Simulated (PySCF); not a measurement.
# Löwdin shares of the frontier orbitals

Compound: C2H10OSi3.
Cartesian coordinates in Å at the GFN2-xTB level; atoms count from 1:
```
atom  x, y, z in Å
O1    -0.7258   -2.0237    1.1859
C2     0.0456   -1.0883    1.1628
C3     0.0156   -0.0882    0.1079
Si4    1.7074   -0.1029   -0.7766
Si5   -1.4334   -0.7064   -0.9930
Si6   -0.3122    1.6180    0.8995
H7     0.8050   -0.9741    1.9614
H8     1.7064    0.9373   -1.8034
H9     2.7715    0.1596    0.1975
H10    1.9362   -1.4144   -1.3844
H11   -2.6760   -0.6866   -0.2306
H12   -1.5444    0.2506   -2.1044
H13   -1.1233   -2.0229   -1.5371
H14   -0.3284    2.6234   -0.1613
H15    0.7460    1.9262    1.8662
H16   -1.5978    1.6015    1.5983
```

Method: PySCF 2.14.0, density-fitted response routines, TDDFT B3LYP/def2-SVPD, vertical, gas phase, core orbitals frozen in the response.

Frontier orbitals with the atoms that hold most of them (Löwdin shares over 4%, at most four atoms; ? is withheld):

| orbital | ε (eV) | atoms |
| --- | --- | --- |
| HOMO-3 | -9.31 | Si5 38%, H12 32%, H13 8%, H11 8% |
| HOMO-2 | -8.87 | C3 29%, O1 15%, Si4 12%, Si6 12% |
| HOMO-1 | -8.67 | ? |
| HOMO | ? | ? |
| LUMO | -1.58 | C2 33%, O1 28%, C3 10%, Si4 7% |
| LUMO+1 | -0.29 | Si6 19%, Si4 19%, Si5 9%, C3 7% |
| LUMO+2 | 0.13 | Si4 25%, Si6 25%, H10 11%, H16 11% |

(1) Which atoms hold the HOMO-1, and with what shares?

(2) Give the leading atoms of the HOMO.

(3) What is the HOMO energy, and the HOMO–LUMO gap?

Results:

(1) C3 (bonded to C and 3 Si) 34%; Si5 (bonded to C and 3 H) 19%; Si6 (bonded to C and 3 H) 7%; Si4 (bonded to C and 3 H) 7%. By element: carbon 34% or more, silicon 33%.

(2) O1 (bonded to C) 61%; C2 (bonded to C, O and H) 13%; C3 (bonded to C and 3 Si) 10%; H7 (bonded to C) 7%. By element: oxygen 61%, carbon 23%, hydrogen 7% or more.

(3) ε(HOMO) = -7.58 eV; the gap is 6.00 eV (0.2206 hartree).

Task: The HOMO–LUMO gap is 6.00 eV. Where does the response calculation put the lowest singlet, and from which orbitals?

Result: S1 is at 4.30 eV (f = 0.0004), 1.70 eV below the gap, made of HOMO→LUMO (98%). 

Task: Give energy, strength and leading configuration of S1 and S2, and follow the Löwdin shares of the leading atoms from the occupied to the empty orbital.

Result: 
- S1 (4.30 eV, f 0.0004), HOMO→LUMO (98%): O1 61% → 28%, C2 13% → 33%; low, almost dark, from the terminal oxygen into the C=O bond, the pattern of n→π*
- S2 (5.88 eV, f 0.0003), HOMO-1→LUMO (99%): C3 34% → 10%, Si5 19% → at most 7%, C2 at most 8% → 33%, O1 at most 8% → 28%

Löwdin shares depend on the basis, the more so with diffuse functions.

Hardware: one thread, Arm Neoverse N1 (aarch64), shared host with 64 logical CPUs at a one-minute load of 57. Cost: 75 s wall (with the writing of density and orbital grids), 0.87 GiB resident at most.
